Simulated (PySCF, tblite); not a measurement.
Isomers of [C6H8O2]+ (charge +1 and doublet state), one GFN2-xTB conformer each. Single-point energies are computed at B3LYP/pcH-1 (PySCF, gas phase, no added dispersion term), electronic only. GFN2-xTB treats the open shell by occupation alone, and not every SCF solution was tested for stability.

Question: Rank them by B3LYP/pcH-1 energy, lowest first (kJ/mol).
A. `[CH2+:1][C:2]1[CH2:3][CH2:4][C@H:5]1[C:6](=[O:7])[OH:8]` (charge +1 and doublet state) with H–C1–C2–C3 -162° and 17°, C4–C5–C6–O7 156°, C5–C6–O8–H -177°
B. `[CH2+:1][CH:2]/[CH:3]=[CH:4]/[CH2:5][O:6][CH:7]=[O:8]` (charge +1 and doublet state) with H–C1–C2–C3 1° and -179°, C1–C2–C3–C4 180°, C3–C4–C5–O6 -11°, C4–C5–O6–C7 139°, C5–O6–C7–O8 -7°

Answer: B (0.0), A (45.5).

As drawn, the higher has a four-membered ring and an O–H bond, which the lower lacks. GFN2-xTB itself gives, in the same order: 72.3, 0.0. GFN2-xTB puts [CH2+][C]1CC[C@H]1C(=O)O lowest instead.

Question: What happens when harmonic zero-point energies from GFN2-xTB frequencies are added?

Answer: 
```csv
SMILES,ZPE (kJ/mol),electronic (kJ/mol),with ZPE (kJ/mol)
[CH2+][CH]/C=C/COC=O,316.7,0.0,0.0
[CH2+][C]1CC[C@H]1C(=O)O,322.1,45.5,51.0
```

The zero-point energies span 5.4 kJ/mol. The order is unchanged.

Wall times with 16 atoms in the input: PySCF (2 runs), 71 to 81 s each. They ran on one thread of Arm Neoverse V2. The hosts were shared with other jobs, which can slow a run.
